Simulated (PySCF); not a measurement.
Computed with CAM-B3LYP-D3(BJ)/def2-TZVP in PySCF 2.14.0.

```python
import json, numpy as np
from pyscf import gto, dft
from fastk import lowrank_exchange
atoms = """
B      1.983994     0.022434     0.429504
C      0.655850    -0.250838     0.136974
N     -0.390402     0.607484     0.486878
C     -1.574019     0.286400     0.185460
H      3.116912     0.206936     0.652934
H      0.418833    -1.181792    -0.391436
H     -1.822217    -0.640796    -0.341882
H     -2.388944     0.950174     0.455402
"""
def scf(charge, spin, dm0=None):
    mol = gto.M(atom=atoms, basis='def2-tzvp', ecp={}, charge=charge, spin=spin, verbose=4, max_memory=3780)
    mf = dft.KS(mol, xc='cam-b3lyp').density_fit(auxbasis="def2-universal-jkfit")
    mf.disp = 'd3bj'
    mf.grids.level = 3
    mf.conv_tol = 1e-8
    mf.max_cycle = 60
    mf.kernel(dm0)
    if not mf.converged:
        mf = mf.newton().run(mf.mo_coeff, mf.mo_occ).undo_soscf()
    return mf
mf = scf(0, 0)
lowrank_exchange(mf)  # same exchange matrices as the stock routine, built faster for response steps
e, occ = np.ravel(mf.mo_energy), np.ravel(mf.mo_occ)
ev = 27.211386245988
occupied, empty = np.sort(e[occ > 0]) * ev, np.sort(e[occ == 0]) * ev
print("highest occupied levels (eV):", np.round(occupied[-6:], 3))
print("lowest empty levels (eV):", np.round(empty[:6], 3))
res = dict(converged=bool(mf.converged), energy=mf.e_tot, dispersion=float(mf.get_dispersion()) if mf.do_disp() else 0.0, nlc=bool(mf.do_nlc()), nao=mf.mol.nao, cycles=mf.cycles,
           occupied=occupied[-8:].tolist(), empty=empty[:8].tolist(), dipole=mf.dip_moment().tolist(), s2=float(mf.spin_square()[0]),
           mulliken=mf.mulliken_pop(verbose=3)[1].tolist(), meta_lowdin=mf.mulliken_meta(verbose=3)[1].tolist())
mf.grids = dft.gen_grid.Grids(mf.mol).set(level=1).build()  # coarser grid for the response steps
for singlet, n in ((True, 6), (False, 3)):
    td = mf.TDA(); td.singlet = singlet; td.nstates = n; td.conv_tol = 1e-4; td.kernel(); td.analyze(verbose=3)
    res["singlets" if singlet else "triplets"] = dict(e=(td.e * ev).tolist(), converged=np.ravel(td.converged).tolist(), f=td.oscillator_strength().tolist() if singlet else None)
dm = mf.make_rdm1()
res["vertical"] = []
for charge, spin in [(1, 1)]:
    ion = scf(charge, spin, np.array([dm / 2, dm / 2]) if dm.ndim == 2 else dm.sum(0))
    res["vertical"].append(dict(charge=charge, spin=spin, energy=ion.e_tot, converged=bool(ion.converged), s2=float(ion.spin_square()[0]), homo=float(np.ravel(ion.mo_energy)[np.ravel(ion.mo_occ) > 0].max() * ev)))
json.dump(res, open("result.json", "w"))
```

Output (fastk is a local helper that only speeds up exchange builds; the second block of atomic charges is the meta-Löwdin one):

```
nuclear repulsion = 91.5229325223219
number of shells = 60
number of NR pGTOs = 216
number of NR cGTOs = 148
basis = def2-tzvp
ecp = {}

******** <class 'pyscf.df.df_jk.DFRKS'> ********
method = DFRKS
initial guess = minao
damping factor = 0
level_shift factor = 0
DIIS = <class 'pyscf.scf.diis.CDIIS'>
diis_start_cycle = 1
diis_space = 8
diis_damp = 0
SCF conv_tol = 1e-08
SCF conv_tol_grad = None
SCF max_cycles = 60
direct_scf = False
XC library pyscf.dft.libxc version 7.1.2
    S. Lehtola, C. Steigemann, M. J. T. Oliveira, and M. A. L. Marques,  SoftwareX 7, 1–5 (2018)
XC functionals = cam-b3lyp
    T. Yanai, D. P. Tew, and N. C. Handy,  Chem. Phys. Lett. 393, 51 (2004)
radial grids:
    Treutler-Ahlrichs [JCP 102, 346 (1995); DOI:10.1063/1.469408] (M4) radial grids

becke partition: Becke, JCP 88, 2547 (1988); DOI:10.1063/1.454033
grids dens level: 3
symmetrized grids: False
small_rho_cutoff = 0
Initial guess from minao.
tot grids = 95416
******** <class 'pyscf.df.df.DF'> ********
auxbasis = def2-universal-jkfit
Create RSH-DF object <pyscf.df.df.DF object at 0x9ecdccc1990> for omega=0.33
******** <class 'pyscf.df.df.DF'> ********
auxbasis = auxmol.basis = def2-universal-jkfit
Calc dispersion correction with DFTD3.
Parameters: xc=cam-b3lyp, version=d3bj, atm=False
init E= -158.519066113925
  HOMO = -0.236364329007893  LUMO = -0.0857473257990353  gap/eV = 4.09850
cycle= 1 E= -158.044117417897  delta_E= 0.475  |g|= 0.347  |ddm|= 2.16
  HOMO = -0.244116460654145  LUMO = -0.035101193579413  gap/eV = 5.68760
cycle= 2 E= -158.039768871867  delta_E= 0.00435  |g|= 0.42  |ddm|= 0.673
  HOMO = -0.277993225183636  LUMO = -0.0307699606995602  gap/eV = 6.72729
cycle= 3 E= -158.081916161754  delta_E= -0.0421  |g|= 0.0581  |ddm|= 0.373
  HOMO = -0.281423278179904  LUMO = -0.0267681425569553  gap/eV = 6.92952
cycle= 4 E= -158.08252510577  delta_E= -0.000609  |g|= 0.0306  |ddm|= 0.0461
  HOMO = -0.2802628341669  LUMO = -0.0275807992310568  gap/eV = 6.87583
cycle= 5 E= -158.082741687671  delta_E= -0.000217  |g|= 0.00947  |ddm|= 0.0243
  HOMO = -0.280520966328478  LUMO = -0.0266025114302337  gap/eV = 6.90947
cycle= 6 E= -158.08276870604  delta_E= -2.7e-05  |g|= 0.00144  |ddm|= 0.00838
  HOMO = -0.280709863208113  LUMO = -0.0267183341134736  gap/eV = 6.91146
cycle= 7 E= -158.082770406539  delta_E= -1.7e-06  |g|= 0.000685  |ddm|= 0.00323
  HOMO = -0.280695483155132  LUMO = -0.0266316782328797  gap/eV = 6.91343
cycle= 8 E= -158.082770640712  delta_E= -2.34e-07  |g|= 0.000268  |ddm|= 0.000998
  HOMO = -0.280693501978707  LUMO = -0.0265897123335037  gap/eV = 6.91452
cycle= 9 E= -158.082770670084  delta_E= -2.94e-08  |g|= 6.43e-05  |ddm|= 0.000365
  HOMO = -0.28070709607827  LUMO = -0.0266005385979877  gap/eV = 6.91459
cycle= 10 E= -158.082770672579  delta_E= -2.5e-09  |g|= 1.74e-05  |ddm|= 0.000111
  HOMO = -0.280704127382737  LUMO = -0.0265969333292535  gap/eV = 6.91461
Extra cycle  E= -158.082770672794  delta_E= -2.15e-10  |g|= 1.48e-05  |ddm|= 4.2e-05
converged SCF energy = -158.082770672794
highest occupied levels (eV): [-14.814 -14.349 -12.302 -11.885  -8.794  -7.638]
lowest empty levels (eV): [-0.724  0.294  2.153  2.382  2.707  3.168]
Calc dispersion correction with DFTD3.
Parameters: xc=cam-b3lyp, version=d3bj, atm=False
Dipole moment(X, Y, Z, Debye):  0.62864, -1.13912, -0.54526
 ** Mulliken atomic charges  **
charge of    0B =     -0.08392
charge of    1C =      0.04277
charge of    2N =     -0.16140
charge of    3C =     -0.17336
charge of    4H =      0.07646
charge of    5H =      0.09499
charge of    6H =      0.07843
charge of    7H =      0.12604
 ** Mulliken atomic charges  **
charge of    0B =      0.14067
charge of    1C =     -0.21373
charge of    2N =     -0.20172
charge of    3C =     -0.10661
charge of    4H =      0.06241
charge of    5H =      0.11649
charge of    6H =      0.08109
charge of    7H =      0.12139
tot grids = 30552

******** <class 'pyscf.tdscf.rks.TDA'> for <class 'pyscf.df.df_jk.DFRKS'> ********
nstates = 6 singlet
deg_eia_thresh = 1.000e-03
wfnsym = None
conv_tol = 0.0001
eigh lindep = 1e-12
eigh level_shift = 0
eigh max_cycle = 100

Excitation energies (eV)
[2.68971943 4.68453382 4.85047306 5.6781693  6.55662634 7.1057924 ]

** Singlet excitation energies and oscillator strengths **
Excited State   1:      2.68972 eV    460.96 nm  f=0.0000
Excited State   2:      4.68453 eV    264.67 nm  f=0.0020
Excited State   3:      4.85047 eV    255.61 nm  f=0.0008
Excited State   4:      5.67817 eV    218.35 nm  f=0.6769
Excited State   5:      6.55663 eV    189.10 nm  f=0.0772
Excited State   6:      7.10579 eV    174.48 nm  f=0.1083

******** <class 'pyscf.tdscf.rks.TDA'> for <class 'pyscf.df.df_jk.DFRKS'> ********
nstates = 3 triplet
deg_eia_thresh = 1.000e-03
wfnsym = None
conv_tol = 0.0001
eigh lindep = 1e-12
eigh level_shift = 0
eigh max_cycle = 100

Excitation energies (eV)
[2.27250184 3.17654009 4.15139291]

** Triplet excitation energies and oscillator strengths **
Excited State   1:      2.27250 eV    545.58 nm  f=0.0000
Excited State   2:      3.17654 eV    390.31 nm  f=0.0000
Excited State   3:      4.15139 eV    298.66 nm  f=0.0000

nuclear repulsion = 91.5229325223219
number of shells = 60
number of NR pGTOs = 216
number of NR cGTOs = 148
basis = def2-tzvp
ecp = {}

******** <class 'pyscf.df.df_jk.DFUKS'> ********
method = DFUKS
initial guess = minao
damping factor = 0
level_shift factor = 0
DIIS = <class 'pyscf.scf.diis.CDIIS'>
diis_start_cycle = 1
diis_space = 8
diis_damp = 0
SCF conv_tol = 1e-08
SCF conv_tol_grad = None
SCF max_cycles = 60
direct_scf = False
number electrons alpha = 14  beta = 13
XC library pyscf.dft.libxc version 7.1.2
    S. Lehtola, C. Steigemann, M. J. T. Oliveira, and M. A. L. Marques,  SoftwareX 7, 1–5 (2018)
XC functionals = cam-b3lyp
    T. Yanai, D. P. Tew, and N. C. Handy,  Chem. Phys. Lett. 393, 51 (2004)
radial grids:
    Treutler-Ahlrichs [JCP 102, 346 (1995); DOI:10.1063/1.469408] (M4) radial grids

becke partition: Becke, JCP 88, 2547 (1988); DOI:10.1063/1.454033
grids dens level: 3
symmetrized grids: False
small_rho_cutoff = 0
tot grids = 95416
******** <class 'pyscf.df.df.DF'> ********
auxbasis = def2-universal-jkfit
Create RSH-DF object <pyscf.df.df.DF object at 0x9ecdccb41d0> for omega=0.33
******** <class 'pyscf.df.df.DF'> ********
auxbasis = auxmol.basis = def2-universal-jkfit
Calc dispersion correction with DFTD3.
Parameters: xc=cam-b3lyp, version=d3bj, atm=False
init E= -158.082770672794
  alpha nocc = 14  HOMO = -0.280706625417237  LUMO = -0.0265995202913665
  beta  nocc = 13  HOMO = -0.323180594033701  LUMO = -0.280706625417237

WARN: HOMO -0.280706625417237 >= LUMO -0.280706625417237

cycle= 1 E= -157.731066104516  delta_E= 0.352  |g|= 0.211  |ddm|= 0.411
  alpha nocc = 14  HOMO = -0.599523402803642  LUMO = -0.314943595767314
  beta  nocc = 13  HOMO = -0.597067391517001  LUMO = -0.424339050947518
  HOMO = -0.597067391517  LUMO = -0.424339050948  gap/eV = 4.70018
cycle= 2 E= -157.751571687535  delta_E= -0.0205  |g|= 0.174  |ddm|= 0.383
  alpha nocc = 14  HOMO = -0.559370923893231  LUMO = -0.272975501587627
  beta  nocc = 13  HOMO = -0.556944134360061  LUMO = -0.366110279724889
  HOMO = -0.55694413436  LUMO = -0.366110279725  gap/eV = 5.19285
cycle= 3 E= -157.766036699129  delta_E= -0.0145  |g|= 0.0346  |ddm|= 0.113
  alpha nocc = 14  HOMO = -0.554349632195438  LUMO = -0.264294799163382
  beta  nocc = 13  HOMO = -0.55252869039029  LUMO = -0.35618206976914
  HOMO = -0.55252869039  LUMO = -0.356182069769  gap/eV = 5.34286
cycle= 4 E= -157.76662817287  delta_E= -0.000591  |g|= 0.014  |ddm|= 0.0298
  alpha nocc = 14  HOMO = -0.551695698970854  LUMO = -0.261848182877442
  beta  nocc = 13  HOMO = -0.550322608625958  LUMO = -0.352917422153903
  HOMO = -0.550322608626  LUMO = -0.352917422154  gap/eV = 5.37167
cycle= 5 E= -157.766784857958  delta_E= -0.000157  |g|= 0.00576  |ddm|= 0.0144
  alpha nocc = 14  HOMO = -0.551652021845353  LUMO = -0.263105803438838
  beta  nocc = 13  HOMO = -0.550593453640898  LUMO = -0.352527737742635
  HOMO = -0.550593453641  LUMO = -0.352527737743  gap/eV = 5.38964
cycle= 6 E= -157.766823005469  delta_E= -3.81e-05  |g|= 0.00301  |ddm|= 0.00584
  alpha nocc = 14  HOMO = -0.55083028930003  LUMO = -0.263479610256786
  beta  nocc = 13  HOMO = -0.550091691739437  LUMO = -0.352304356175692
  HOMO = -0.550091691739  LUMO = -0.352304356176  gap/eV = 5.38207
cycle= 7 E= -157.766840220351  delta_E= -1.72e-05  |g|= 0.00178  |ddm|= 0.00501
  alpha nocc = 14  HOMO = -0.551198808563934  LUMO = -0.263446589587639
  beta  nocc = 13  HOMO = -0.550620623438922  LUMO = -0.352260686883794
  HOMO = -0.550620623439  LUMO = -0.352260686884  gap/eV = 5.39765
cycle= 8 E= -157.766844693247  delta_E= -4.47e-06  |g|= 0.000736  |ddm|= 0.00246
  alpha nocc = 14  HOMO = -0.55100266837019  LUMO = -0.263642454648892
  beta  nocc = 13  HOMO = -0.55052530105246  LUMO = -0.352242654611031
  HOMO = -0.550525301052  LUMO = -0.352242654611  gap/eV = 5.39555
cycle= 9 E= -157.766845718331  delta_E= -1.03e-06  |g|= 0.000216  |ddm|= 0.00155
  alpha nocc = 14  HOMO = -0.550994387303204  LUMO = -0.263664655656376
  beta  nocc = 13  HOMO = -0.550541431363584  LUMO = -0.352247397829217
  HOMO = -0.550541431364  LUMO = -0.352247397829  gap/eV = 5.39586
cycle= 10 E= -157.766845826801  delta_E= -1.08e-07  |g|= 0.000103  |ddm|= 0.00042
  alpha nocc = 14  HOMO = -0.551007539400859  LUMO = -0.263669465545279
  beta  nocc = 13  HOMO = -0.550562525187445  LUMO = -0.352248653445196
  HOMO = -0.550562525187  LUMO = -0.352248653445  gap/eV = 5.39640
cycle= 11 E= -157.766845857977  delta_E= -3.12e-08  |g|= 4.59e-05  |ddm|= 0.000239
  alpha nocc = 14  HOMO = -0.551008188798258  LUMO = -0.263662421851349
  beta  nocc = 13  HOMO = -0.550565104903328  LUMO = -0.35224006958728
  HOMO = -0.550565104903  LUMO = -0.352240069587  gap/eV = 5.39670
cycle= 12 E= -157.76684586496  delta_E= -6.98e-09  |g|= 1.09e-05  |ddm|= 0.000141
  alpha nocc = 14  HOMO = -0.551013496631392  LUMO = -0.263664993350346
  beta  nocc = 13  HOMO = -0.550569937975904  LUMO = -0.352244748717524
  HOMO = -0.550569937976  LUMO = -0.352244748718  gap/eV = 5.39670
Extra cycle  E= -157.766845865148  delta_E= -1.88e-10  |g|= 6.87e-06  |ddm|= 1.75e-05
converged SCF energy = -157.766845865148  <S^2> = 0.76212717  2S+1 = 2.0120906
```

Cost: very roughly 2.2 core-minutes.
